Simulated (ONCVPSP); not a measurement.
# How hard is this plutonium (Pu) ONCV potential?

ONCVPSP 4.0.1 input, shortened (lines: element, Z, core and valence counts, functional; n l f; lmax; l rc ep ncon nbas qcut; lloc lpopt rc5 dvloc0; l nproj debl; icmod fcfact rcfact), PBE, scalar-relativistic:

```
  Pu 94.00   13    4        4      upf
    1    0    2.00
    2    0    2.00
    2    1    6.00
    3    0    2.00
    3    1    6.00
    3    2   10.00
    4    0    2.00
    4    1    6.00
    4    2   10.00
    4    3   14.00
    5    0    2.00
    5    1    6.00
    5    2   10.00
    5    3    6.00
    6    0    2.00
    6    1    6.00
    7    0    2.00
    3
    0    2.25    0.00    3    6    5.80
    1    1.65    0.00    4    8    6.00
    2    2.50    0.14    4    7    3.90
    3    1.65    0.00    5    9    9.00
    3    5    1.65    0.00
    0    2    1.80
    1    3    1.20
    2    2    1.60
    3    0    2.50
    0    0.00    0.00
```

In the d channel the program set the typed energies aside and used 0.050, 1.650 Ha.

Q: For each optimised wave give the share of its norm inside rc, the residual kinetic energy above qcut (Ha) and the cutoffs (Ha) for errors of 10, 1, 0.1 and 0.01 mHa per electron.

A:

```csv
wave,norm inside rc,residual KE,10 mHa,1 mHa,0.1 mHa,0.01 mHa
6s,0.952,2.3e-06,8.6,11.4,13.5,15.5
7s,0.061,5.7e-07,6.5,10.2,12.8,14.7
6p,0.451,1.3e-04,11.7,15.4,19.3,51.2
p projector 2,0.105,1.8e-04,10.0,14.2,38.5,95.6
p projector 3,0.078,2.5e-04,11.2,15.5,59.8,126.8
d projector 1,0.053,3.7e-06,2.2,3.9,5.2,6.7
d projector 2,0.140,1.8e-04,4.7,5.9,11.1,28.4
5f,0.714,6.4e-04,33.4,39.4,103.8,125.4
```

The occupied waves need 39 Ha and 104 Ha for 1 and 0.1 mHa. Note: ghosts flagged at negative energy: s at -79.7 eV, p at -194.6 eV; GHOST(+) flagged for d at 91.1 eV, p at 301.5 eV. A true bound ghost makes a file unfit for plane-wave use. 1 of 4 tests not solved or not reliable.

Cost: the ONCVPSP run behind this took 4.3 s (wall time) on one thread (processor not recorded).
